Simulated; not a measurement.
Reactions of FH3OSi, SMILES `O[SiH2]F`.

Isolated molecules relaxed with PBE0-D4/def2-TZVP; ΔE leaves out vibrations. CBS: MP2 limit from def2 TZ/QZ plus the TZ coupled-cluster correction, frozen cores. This one scheme is used for every species, atoms too. DFT in def2-TZVPP. Open shells (•) are unrestricted, without spin–orbit coupling. Spin–orbit coupling would lower the free atoms: a little for F. For Ge outer-core shells are correlated without core-valence functions, so the limit isn't a true one: a few kJ/mol of doubt a bond, and 10 to 20 or more in all where bonds break to atoms. Scalar relativity is left out up to krypton. Each species was taken in one conformer, which may not be the lowest.

| reaction | ωB97X-V (kJ/mol) | B2PLYP (kJ/mol) |
| --- | --- | --- |
| `O[SiH2]F` + F• → `O[SiH]F`• + H–F | -158 | -167 |
| `O[SiH2]F` → H• + `O[SiH]F`• | 418 | 412 |
| `O[SiH2]F` + `C[NH][GeH3]` → `C[N]([GeH3])[SiH2]F` + H₂O | 30 | 35 |
| `O[SiH2]F` + `O=COCO` → `OC[SiH](O)F` + `O=CO` | -25 | -25 |
| `O[SiH2]F` → `OF` + `[SiH2]` | 892 | 897 |
| `O[SiH2]F` + `O[Si](O)(O)[O][AlH2]` → `O[SiH2][O][AlH2]` + `O[Si](O)(O)F` | 4 | 2 |
| `O[SiH2]F` + `CC[CH2][ZnH]` → `O[SiH2][CH2][ZnH]` + `CCF` | 139 | 148 |
| `O[SiH2]F` → H₂O + `F[SiH]` | 323 | 314 |
| `O[SiH2]F` + `CN[SiH2][AlH2]` → `O[SiH2]N[SiH2][AlH2]` + `CF` | 83 | 87 |
| `O[SiH2]F` + `O[SiH2][SiH3]` → `F[SiH2]O[SiH2][SiH3]` + H₂O | -17 | -15 |

(1) Give the CCSD(T)/CBS values in the same order. (Best estimate.)

Largest T1 diagnostic: 0.016, for `O=CO`.

## Answers

(1) Computed: -171, 425, 24, -28, 905, 4, 150, 313, 87, -22 kJ/mol.

Wall-clock times of runs on species here (2 to 13 atoms): PBE0-D4/def2-TZVPP single point (23 runs), 0.15 to 11 s each on 2 to 4 threads, plus one NVIDIA H100 GPU for one of the runs; PBE0-D4/def2-TZVP vibrational analysis (18 runs), 0.8 s to 6 min each on 2 to 4 threads, plus one NVIDIA H100 GPU for one of the runs. They ran on various AMD EPYC, Arm Neoverse and Intel Xeon processors (where recorded). Some hosts and some GPUs were shared, so the times are rough. The program was a development build.
